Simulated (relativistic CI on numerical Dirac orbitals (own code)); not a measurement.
# Level scheme of Rn LII

Computed by Dirac-Coulomb-Breit CI, separate exchange-only KLI orbitals for each configuration, QED by a radiative potential, unscaled Slater integrals (own radial code, finite nucleus).

Configurations in the expansion (outside the closed core [Ar] 3d10): 4s2 4p5, 4s 4p6, 4s2 4p4 4d, 4s2 4p4 4f, 4s 4p5 4d, 4s 4p5 4f, 4p6 4d, 4s2 4p3 4d 4f, 4s 4p4 4d2, 4p6 4f, 4s 4p4 4f2, 4p5 4d 4f, 4s2 4p4 5s, 4s2 4p4 5p, 4p6 5s, 4s2 4p3 4f 5s, 4s 4p4 4d 5s, 4s2 4p4 5d, 4s 4p5 5s, 4s2 4p4 5f, 4s 4p5 5p, 4s2 4p4 5g, 4s 4p5 5d, 4p5 4f 5s, 4s 4p5 5f, 4s2 4p4 6s, 4s 4p5 5g, 4s2 4p3 4d2, 4s2 4p2 4d3, 4s2 4p2 4d2 4f, 4s 4p3 4d3, 4s 4p3 4d2 4f, 4s2 4p2 4d2 5s, 4p5 4d2, 4p4 4d3, 4p4 4d2 4f, 4p4 4d2 5s, 4p5 4d 5s, 4p4 4d 4f 5s, 4p4 4d 5s2, 4s2 4p3 5s2, 4s2 4p2 4d 5s2, 4s2 4p2 4f 5s2, 4s 4p3 4d 5s2, 4s 4p3 4f 5s2. Double excitations out of closed p, d and f shells are left out; levels of such configurations are missing from the list, as are those of other unlisted configurations, and high levels can miss mixing partners. These lack a partner that the ground configuration has and come out too high: 4s2 4p4 5p, 4s2 4p4 5d, 4s 4p5 5s, 4s2 4p4 5f, 4s 4p5 5p.

The lowest level is 4s2 4p5 2P°_3/2, with 99 % of that term; Hund's rules for 4s2 4p5 give 2P° with J = 3/2, in agreement.

| No. | Configuration | Term | J | E (eV) | % | Next component (%) | jj configuration (%) |
| --- | --- | --- | --- | --- | --- | --- | --- |
| 1 | 4s2 4p5 | 2P° | 3/2 | 0.000 | 99 | 1 4s2 4p3 4d2 2P° | 4p3/2^3 (99) |
| 2 | 4p4(3P) 4d | 4D | 3/2 | 192.762 | 35 | 33 2D | 4p3/2^2 4d3/2 (99) |
| 3 | 4p4(3P) 4d | 4D | 5/2 | 196.519 | 38 | 23 2F | 4p3/2^2 4d3/2 (96) |
| 4 | 4p4(3P) 4d | 4P | 1/2 | 196.804 | 49 | 27 2P | 4p3/2^2 4d3/2 (97) |
| 5 | 4p4(3P) 4d | 2F | 7/2 | 198.929 | 35 | 29 4F | 4p3/2^2 4d3/2 (99) |
| 6 | 4s2 4p5 | 2P° | 1/2 | 209.566 | 99 | 1 4s2 4p3 4d2 2P° | 4p1/2 4p3/2^4 (99) |
| 7 | 4p4(1S) 4d | 2D | 3/2 | 209.585 | 64 | 19 4F | 4p3/2^2 4d3/2 (98) |
| 8 | 4p4(1D) 4d | 2F | 7/2 | 237.459 | 48 | 42 4D | 4p3/2^2 4d5/2 (99) |
| 9 | 4p4(3P) 4d | 4F | 9/2 | 238.861 | 68 | 31 2G | 4p3/2^2 4d5/2 (99) |
| 10 | 4p4(3P) 4d | 2P | 1/2 | 242.769 | 57 | 22 2S | 4p3/2^2 4d5/2 (96) |
| 11 | 4p4(1S) 4d | 2D | 5/2 | 255.229 | 55 | 21 4P | 4p3/2^2 4d5/2 (99) |
| 12 | 4p4(3P) 4d | 2P | 3/2 | 261.721 | 39 | 34 2D | 4p3/2^2 4d5/2 (96) |
| 13 | 4p4(3P) 4d | 2D | 5/2 | 265.849 | 54 | 16 4D | 4p3/2^2 4d5/2 (94) |
| 14 | 4s 4p6 | 2S | 1/2 | 350.939 | 84 | 8 4s2 4p4 4d 4P | 4s (84) |
| 15 | 4p3(2P°) 4d2(3F) | 4F° | 3/2 | 394.672 | 29 | 24 2D° | 4p3/2 4d3/2^2 (98) |
| 16 | 4p4(3P) 4d | 4D | 1/2 | 395.611 | 80 | 15 2P | 4p1/2 4p3/2^3 4d3/2 (97) |
| 17 | 4p3(2P°) 4d2(3F) | 4D° | 1/2 | 398.620 | 47 | 25 2P° | 4p3/2 4d3/2^2 (97) |
| 18 | 4p3(2P°) 4d2(3F) | 4F° | 5/2 | 398.659 | 24 | 21 2F° | 4p3/2 4d3/2^2 (96) |
| 19 | 4p3(2P°) 4d2(3F) | 2G° | 7/2 | 400.250 | 24 | 20 2F° | 4p3/2 4d3/2^2 (96) |
| 20 | 4p4(3P) 4d | 4F | 3/2 | 401.962 | 32 | 32 4D | 4p1/2 4p3/2^3 4d3/2 (96) |
| 21 | 4p4(3P) 4d | 4F | 5/2 | 406.618 | 48 | 37 2F | 4p1/2 4p3/2^3 4d3/2 (99) |
| 22 | 4p4(1D) 4d | 2G | 7/2 | 407.924 | 59 | 25 2F | 4p1/2 4p3/2^3 4d3/2 (99) |
| 23 | 4p3(2P°) 4d2(1S) | 2P° | 3/2 | 411.371 | 20 | 17 2D° | 4p3/2 4d3/2^2 (94) |
| 24 | 4p4(3P) 4d | 2D | 5/2 | 428.895 | 49 | 26 2F | 4p1/2 4p3/2^3 4d3/2 (97) |
| 25 | 4p4(1D) 4d | 2P | 3/2 | 429.529 | 45 | 24 2D | 4p1/2 4p3/2^3 4d3/2 (95) |
| 26 | 4p4(1D) 4d | 2S | 1/2 | 430.612 | 34 | 30 2P | 4p1/2 4p3/2^3 4d3/2 (88) |
| 27 | 4p3(2P°) 4d2(3F) | 4G° | 9/2 | 438.862 | 32 | 18 6F° | 4p3/2 4d3/2 4d5/2 (98) |
| 28 | 4s2 4p3 4d2 | 2F° | 7/2 | 440.460 | 23 | 19 4F° | 4p3/2 4d3/2 4d5/2 (97) |
| 29 | 4p4(3P) 4d | 4D | 7/2 | 443.110 | 44 | 38 4F | 4p1/2 4p3/2^3 4d5/2 (99) |
| 30 | 4p3(2P°) 4d2(3P) | 4D° | 5/2 | 445.800 | 26 | 20 4P° | 4p3/2 4d3/2 4d5/2 (97) |

Energies count from the lowest computed level; ° marks odd parity. Percentages are summed over parent terms; the parents shown are those of the largest component, closed shells are left out there. Filled j subshells are mostly left out of the jj labels.

The mean weight of the leading LS term, summed over parents, in these 30 levels is 48 %, and that of the leading jj configuration (from the same eigenvectors) 97 %, so jj coupling describes them better and the LS labels are nominal.

At this charge energies of transitions that change n are usually good to better than 1 %, and those within a shell (Δn = 0) to a few per cent.

LS names give the leading component of a level, which can be under half, so a name can repeat, a term be missing and a line seem to break the LS rules.

The calculation behind this took 22 s (wall time) on one thread of Intel Xeon Platinum 8375C (Ice Lake). The host was shared with other jobs.
